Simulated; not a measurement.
Values are calculated unless marked as measured or tabulated.
Problem. Code: a radial shooting solver on a logarithmic mesh with Libxc functionals. Model: scalar-relativistic Kohn-Sham, exchange-only LDA, spin-polarised, spherical densities, finite nucleus; open shells are filled with parallel spins first (spin-orbit coupling, left out, can overturn this in heavy ions); Fermi nuclear charge, rms radius of each element as measured or else 0.836 A^(1/3) + 0.57 fm. Response by self-consistent Sternheimer equations with the Hartree and adiabatic exchange-only LDA kernel, the relativistic mass of each level held fixed and spin-orbit coupling left out. For heavy and open-shell atoms this level of theory can miss by tens of per cent. Rank Bi, Kr3+, Fm, In2+, Ra+, Al+ (NIST ground configurations) by static dipole polarisability, largest first.

Solution. Fm 121.5, Ra+ 104.6, Bi 61.60, Al+ 23.92, In2+ 13.32, Kr3+ 5.471 bohr^3.

Time and hardware: 6 timed runs behind this took 0.65 to 6.4 s of wall time each (median 3.1 s), on one thread (processor not recorded).
